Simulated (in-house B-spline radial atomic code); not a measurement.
The outermost shell (largest non-relativistic mean radius) with and without relativity; Dirac values are averaged over j. Computed with a radial B-spline atomic code at the basis-set limit: non-relativistic Hartree-Fock and Dirac-Hartree-Fock, averages of the configuration (point nuclei without relativity, finite nuclei with it).

| ion | configuration | outermost shell | radius non-relativistic (bohr) | radius Dirac (bohr) | radius change (%) | level non-relativistic (eV) | level Dirac (eV) |
| --- | --- | --- | --- | --- | --- | --- | --- |
| Rb | [Kr] 5s1 | 5s | 5.6319 | 5.545 | -1.5427 | -3.752 | -3.8108 |
| Ag | [Kr] 4d10 5s1 | ? | ? | ? | ? | ? | ? |
| Gd | [Xe] 4f7 5d1 6s2 | ? | ? | ? | ? | ? | ? |
| Tm | [Xe] 4f13 6s2 | 6s | 4.5774 | 4.2785 | -6.5297 | -4.924 | -5.2872 |
| U | [Rn] 5f3 6d1 7s2 | 7s | 5.0503 | 4.3415 | -14.034 | -4.537 | -5.506 |

Task: Fill in the row of Ag.

Result: outermost shell: 5s; radius non-relativistic (bohr): 3.6565; radius Dirac (bohr): 3.4512; radius change (%): -5.6152; level non-relativistic (eV): -5.986; level Dirac (eV): -6.4533.

Task: Fill in the row of Gd.

Result: outermost shell: 6s; radius non-relativistic (bohr): 4.554; radius Dirac (bohr): 4.276; radius change (%): -6.1046; level non-relativistic (eV): -5.033; level Dirac (eV): -5.4374.

Task: Which member changes most?

Result: Uranium (U): its 7s shell contracts by 14.0 %.

Run times: 10 timed runs behind this took 0.06 to 2.5 s of wall time each (median 0.76 s), on one thread (processor not recorded).
